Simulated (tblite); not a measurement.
Species: C₅H₉F₃Ge.
Structure used (GFN2-xTB), in Å, numbered top down from 1:
```
atom  x, y, z in Å
C1     0.3238    1.7206   -0.8787
C2     0.1451    0.5788   -0.2317
C3    -0.7009    0.4531    0.9894
Ge4   -2.4973   -0.2737    0.5641
C5     0.7981   -0.6954   -0.7104
C6     2.1493   -0.8912   -0.0479
F7     2.7701   -1.9951   -0.4999
F8     2.0634   -1.0319    1.2842
F9     2.9865    0.1304   -0.2699
H10    0.9313    1.7868   -1.7646
H11   -0.1240    2.6366   -0.5340
H12   -0.8368    1.4302    1.4535
H13   -0.2240   -0.2005    1.7206
H14   -2.4147   -1.5864   -0.1515
H15   -3.2865   -0.4866    1.8157
H16   -3.2514    0.6643   -0.3190
H17    0.1850   -1.5655   -0.4641
H18    0.9742   -0.6681   -1.7871
```

All values are computed: GFN2-xTB (tblite) harmonic vibrations without scaling, gas phase. This tight-binding method is rough: wavenumbers can miss measured ones by several per cent, in bad cases by 10 to 20. Modes of hydrogen on germanium can be 10 to 20 % off. One conformer, not necessarily the lowest.

Harmonic wavenumbers (cm⁻¹): 27.2, 41.3, 81.6, 106.9, 114.5, 133.3, 288.4, 305.1, 401.2, 405.9, 457.1, 463.6, 474.4, 480.7, 525.4, 566.4, 661.7, 725.8, 775.7, 786.0, 825.9, 857.6, 861.6, 890.5, 895.1, 917.1, 975.0, 1031.3, 1050.7, 1116.1, 1177.9, 1180.8, 1193.3, 1258.2, 1292.4, 1408.0, 1430.1, 1447.1, 1712.6, 1985.1, 2068.0, 2088.9, 2970.1, 2979.2, 2980.5, 2999.8, 3110.9, 3138.7.

A = 2259, B = 478.9, C = 440.8 MHz; mass 199.987 u (most abundant isotopes); point group C1, symmetry number 1.

Task: What is the zero-point energy?

Result: ½Σν̃ = 26832 cm⁻¹ = 320.99 kJ/mol.

Task: Entropy at 298.15 K, 1 bar (ideal gas, RRHO, classical rotation)?

Result: Translation 174.93, rotation 129.24, vibration 150.25: S = 454.4 J/(mol K).

Task: And Cp and H(298.15 K) − H(0)?

Result: Cp = 177.70 J/(mol K), of which vibrations give 144.44 (their classical limit is 48 R = 399.1); H(298.15 K) − H(0) = 32.06 kJ/mol without the zero-point energy, 22.15 from vibrations.

Task: How do the functions run with temperature in this model?

Result: 
```json
{"T (K)": "100", "S (J/(mol K))": "320.8", "Cp (J/(mol K))": "85.1", "H − H(0) (kJ/mol)": "6.17", "G − H(0) (kJ/mol)": "-25.92", "ln q(vib)": "2.95"}
{"T (K)": "200", "S (J/(mol K))": "393.3", "Cp (J/(mol K))": "130.9", "H − H(0) (kJ/mol)": "16.89", "G − H(0) (kJ/mol)": "-61.78", "ln q(vib)": "6.16"}
{"T (K)": "300", "S (J/(mol K))": "455.5", "Cp (J/(mol K))": "178.5", "H − H(0) (kJ/mol)": "32.39", "G − H(0) (kJ/mol)": "-104.27", "ln q(vib)": "9.19"}
{"T (K)": "500", "S (J/(mol K))": "565.6", "Cp (J/(mol K))": "253.4", "H − H(0) (kJ/mol)": "76.12", "G − H(0) (kJ/mol)": "-206.67", "ln q(vib)": "15.06"}
{"T (K)": "800", "S (J/(mol K))": "700.5", "Cp (J/(mol K))": "318.8", "H − H(0) (kJ/mol)": "162.97", "G − H(0) (kJ/mol)": "-397.39", "ln q(vib)": "23.21"}
{"T (K)": "1000", "S (J/(mol K))": "774.6", "Cp (J/(mol K))": "345.5", "H − H(0) (kJ/mol)": "229.57", "G − H(0) (kJ/mol)": "-545.08", "ln q(vib)": "28.13"}
```

q(vib) and H(0) count from the zero-point level.

Task: Which modes carry the vibrational entropy at 298.15 K?

Result: 27.2 cm⁻¹: 25.20; 41.3 cm⁻¹: 21.74; 81.6 cm⁻¹: 16.12; 106.9 cm⁻¹: 13.91; 114.5 cm⁻¹: 13.35; 133.3 cm⁻¹: 12.12 J/(mol K); the other 42 give 47.81 together.

Task: Blend soft modes into free rotors: weight 1/[1 + (100 cm⁻¹/ν̃)⁴] for the oscillator and the rest for a rotor with moment μB/(μ + B), μ = h/(8π²ν), B = 10⁻⁴⁴ kg m². What vibrational entropy results?

Result: 132.25 J/(mol K) in place of 150.25, which changes −T·S at 298.15 K by +5.37 kJ/mol.

Task: What must be added to the electronic energy to get the Gibbs energy at 298.15 K and 1 bar?

Result: ZPE + [H(298.15 K) − H(0)] − T·S = 320.99 + 32.06 − 135.49 = 217.56 kJ/mol.

Hindered rotation and anharmonicity are outside this model. Other conformers, if any are populated, would add a mixing term that is left out. The structure is chiral; the term R ln 2 for an equal mix with its mirror image is left out.

The GFN2-xTB harmonic vibrations run behind this (18 atoms in its input) took 0.71 s on one thread of Arm Neoverse V1. The host was shared, so the time is rough.
